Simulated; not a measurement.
Reactions of C2H8AlClSi (`[SiH3][CH2][AlH][CH2]Cl`).

Program: an electronic-structure code. Geometries: PBE0-D4/def2-TZVP. ΔE: electronic, gas phase. CBS: MP2 limit from def2 TZ/QZ plus the TZ coupled-cluster correction, frozen cores. This one scheme is used for every species. DFT in def2-TZVPP. B3LYP here is the variant with VWN-RPA as its local correlation; programs differ in this. def2 core potentials past Kr. For Br, Se, Te outer-core shells are correlated without core-valence functions, which leaves a few kJ/mol of doubt a bond. Scalar relativity is left out up to krypton. Each species was taken in one conformer, which may not be the lowest. Close contacts that the SMILES don't draw, and that count in the energies: Cl···Al 2.48 Å in `[SiH3][CH2][AlH][CH2]Cl`; Cl···B 2.17 Å in `C[SiH2]BCCl`; Al···Cl 2.46 Å in `Cl[CH2][AlH][Cl]`; Cl···Al 2.50 Å in `[SiH3][CH2][AlH][SiH2]Cl`.

```tsv
reaction	B3LYP-D4 (kcal/mol)	HF/CBS(def2) (kcal/mol)	CCSD/CBS(def2) (kcal/mol)	PBE-D4 (kcal/mol)	CCSD(T)/CBS(def2) (kcal/mol)
`[SiH3][CH2][AlH][CH2]Cl` → `C[SiH](C)[AlH][Cl]`	-50.7	-53.2	-51.6	-50.9	-50.6
`[SiH3][CH2][AlH][CH2]Cl` + `CS[SiH3]` → `[SiH3][CH2][AlH][S][SiH3]` + `CCCl`	-33.6	-36.1	-34.7	-32.2	-34.3
`[SiH3][CH2][AlH][CH2]Cl` + `BB[SiH2]C` → `[BH2][AlH][CH2][SiH3]` + `C[SiH2]BCCl`	11.2	10.8	9.2	10.5	8.9
`[SiH3][CH2][AlH][CH2]Cl` + `N[SiH](F)Cl` → `Cl[CH2][AlH][Cl]` + `N[SiH](F)C[SiH3]`	-14.5	-15.5	-14.8	-13.6	-14.6
`[SiH3][CH2][AlH][CH2]Cl` + `F[SiH2]Cl` → `[SiH3][CH2][AlH][SiH2]Cl` + `FCCl`	53.4	61.3	57.5	47.3	56.6
`[SiH3][CH2][AlH][CH2]Cl` + HBr → `[SiH3][CH2][AlH][Br]` + `CCl`	-38.7	-45.4	-40.4	-36.6	-39.3
`[SiH3][CH2][AlH][CH2]Cl` + H₂Te → `[SiH3][CH2][AlH][TeH]` + `CCl`	-27.8	-31.1	-29.6	-27.6	-29.2
`[SiH3][CH2][AlH][CH2]Cl` → `C[SiH2][AlH][CH2]Cl`	2.0	3.8	2.7	-0.6	2.5
`[SiH3][CH2][AlH][CH2]Cl` + CH₃OH → `C[O][AlH][CH2]Cl` + `C[SiH3]`	-30.0	-32.7	-28.8	-26.6	-28.2
`[SiH3][CH2][AlH][CH2]Cl` + H₂Se → `Cl[CH2][AlH][SeH]` + `C[SiH3]`	-24.8	-27.2	-25.6	-24.1	-25.0
```

Largest T1 diagnostic: 0.013, for `BB[SiH2]C`.

Wall times of runs on species here (2 to 14 atoms): PBE-D4/def2-TZVPP single point (25 runs), 0.3 to 4.8 s each; PBE0-D4/def2-TZVPP single point (25 runs), 0.25 to 7.5 s each; B3LYP-D4/def2-TZVPP single point (25 runs), 0.35 to 12 s each; PBE0-D4/def2-TZVP vibrational analysis (16 runs), 1.5 s to 5.4 min each; PBE0-D4/def2-TZVP relaxation (24 runs), 1.4 s to 2.4 min each; CCSD(T)/def2-TZVPP single point (25 runs), 0.75 s to 20 min each. They ran on 2 to 4 threads of various AMD EPYC and Arm Neoverse processors (where recorded). Some hosts were shared with other jobs. The program was a development build.
